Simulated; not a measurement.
Compare A (`CBC[SiH2]F`) with its isomer B (`BC(F)C[SiH3]`).

Program: an electronic-structure code. Geometries: PBE0-D4/def2-TZVP. ΔE: electronic, gas phase. CBS: MP2 limit from def2 TZ/QZ plus the TZ coupled-cluster correction, frozen cores. Functionals use def2-TZVPP. B3LYP here is the variant with VWN-RPA as its local correlation; programs differ in this. Each species was taken in one conformer, which may not be the lowest.

Task: Which is lower in electronic energy at CCSD(T)/CBS, and by how much? (Estimate.)

Result: Computed: A, by 303.1 kJ/mol.

Task: Give E(B) − E(A) in kJ/mol with B3LYP-D4, CCSD(T)/def2-TZVPP, r2SCAN-D4, HF/def2-TZVPP, BLYP-D4, CCSD/def2-TZVPP, B3LYP. (Estimate.)

Result: The calculation gave: B3LYP-D4 295.8, CCSD(T)/def2-TZVPP 297.5, r2SCAN-D4 300.6, HF/def2-TZVPP 303.5, BLYP-D4 288.8, CCSD/def2-TZVPP 299.9, B3LYP 297.2. None reverses the order clearly.

Task: Does the order hold for the free energy at 298.15 K (harmonic terms from PBE0-D4)? (Best estimate.)

Result: The calculation gave: Yes: G(B) − G(A) = +300.1 kJ/mol, for one conformer each. Modes under 60 cm⁻¹, often nearly free rotors, make the harmonic entropy too high.

Largest T1 diagnostic: 0.012.

From BLYP to BHLYP (50 % exact exchange), in def2-TZVPP and without D4, E(B) − E(A) moves by +12.0 kJ/mol. Leaving LDA and LC-ωPBE aside and taking each functional with its dispersion term where it has one, the values, not all of them listed here, spread over 24.8 kJ/mol, from revPBE-D4 to B97M-V. LDA lies −3.9 kJ/mol from PBE without D4.

Wall times of runs on species here (13 atoms): revPBE-D4/def2-TZVPP single point (2 runs), 2.8 to 3.9 s each; LC-wPBE/def2-TZVPP single point (2 runs), 3.3 to 5 s each; B97M-V/def2-TZVPP single point (2 runs), 12 to 19 s each; CCSD(T)/def2-TZVPP single point (2 runs), 4.2 to 6.1 min each. They ran on 4 threads of Arm Neoverse V1 (where recorded). Some hosts were shared, and the program was a development build.
